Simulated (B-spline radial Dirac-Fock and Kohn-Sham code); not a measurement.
## Electron momentum distribution of Es³⁺: Compton profiles

System: Es³⁺ in the configuration [Rn] 5f10.

Input of the calculation (task.json; shells as n, l, electrons):

```json
{"items": [{
  "Z": 99,
  "q": 3,
  "cfg": [[1, 0, 2], [2, 0, 2], [2, 1, 6], [3, 0, 2], [3, 1, 6], [3, 2, 10], [4, 0, 2], [4, 1, 6], [4, 2, 10], [4, 3, 14], [5, 0, 2], [5, 1, 6], [5, 2, 10], [5, 3, 10], [6, 0, 2], [6, 1, 6]],
  "A": 252,
  "rrms": 5.8505,
  "do": ["scatter"],
  "s": [0.0, 0.05, 0.1, 0.15, 0.2, 0.25, 0.3, 0.35, 0.4, 0.45, 0.5, 0.6, 0.7, 0.8, 0.9, 1.0, 1.1, 1.2, 1.4, 1.6, 1.8, 2.0, 2.5, 3.0, 3.5, 4.0, 5.0, 6.0],
  "pz": [0, 0.1, 0.14, 0.2, 0.29, 0.41, 0.58, 0.83, 1.2, 1.7, 2.4, 3.4, 4.8, 6.8, 9.7, 14.0, 20.0, 28.0, 40.0, 57.0, 80.0],
  "hv_scatter": [2000, 5000, 8047.8, 17479.3, 50000, 200000, 500000, 1000000]
}]}
```

Launch: `python xray_run.py task.json out`

The computed values come from a radial atomic solver: the impulse approximation on relativistic Hartree-Fock (Dirac-Fock) wave functions, averaged over the configuration. pz is in atomic units of momentum; subshell profiles are per electron, for a selection of subshells; open shells are spread over both j values by their weights.

| pz | J total | J 3p1/2 | J 4s1/2 | J 4d5/2 | J 6p3/2 |
| --- | --- | --- | --- | --- | --- |
| 0.83 | 8.430 | 0.0303 | 0.0978 | 0.0540 | 0.290 |
| 1.2 | 7.421 | 0.0303 | 0.0937 | 0.0540 | 0.168 |
| 1.7 | 6.320 | 0.0303 | 0.0863 | 0.0540 | 0.0543 |
| 2.4 | 5.299 | 0.0303 | 0.0735 | 0.0538 | 0.0186 |
| 3.4 | 3.991 | 0.0301 | 0.0535 | 0.0530 | 0.0157 |
| 4.8 | 2.674 | 0.0297 | 0.0299 | 0.0493 | 0.00454 |
| 6.8 | 1.891 | 0.0283 | 0.0137 | 0.0374 | 0.00183 |
| 9.7 | 1.254 | 0.0243 | 0.0110 | 0.0168 | 0.000899 |
| 14 | 0.6852 | 0.0157 | 0.00686 | 0.00358 | 0.000201 |
| 20 | 0.3492 | 0.00591 | 0.00148 | 0.00228 | 0.000128 |
| 28 | 0.1682 | 0.00149 | 0.00106 | 0.00145 | 2.18e-05 |
| 40 | 0.07002 | 0.00107 | 0.000395 | 0.000358 | 1.35e-05 |
| 57 | 0.02692 | 0.000714 | 4.90e-05 | 4.43e-05 | 6.56e-06 |
| 80 | 0.01066 | 0.000263 | 3.27e-05 | 3.86e-06 | 1.55e-06 |

Q: What is the peak value J(0), and which subshell contributes most to it?

A: J(0) = 9.519. The 6p3/2 subshell gives the largest part, 16 %.

Mean momentum ⟨p⟩ by subshell (a.u.): 1s1/2 129, 2s1/2 45.8, 2p1/2 59.0, 2p3/2 45.1, 3s1/2 22.4, 3p1/2 26.6, 3p3/2 22.4, 3d3/2 26.9, 3d5/2 25.7, 4s1/2 12.0, 4p1/2 13.6, 4p3/2 11.9, 4d3/2 13.4, 4d5/2 12.9, 4f5/2 14.3, 4f7/2 14.0, 5s1/2 6.19, 5p1/2 6.68, 5p3/2 5.86, 5d3/2 6.02, 5d5/2 5.78, 5f5/2 4.81, 5f7/2 4.67, 6s1/2 2.62, 6p1/2 2.68, 6p3/2 2.22.
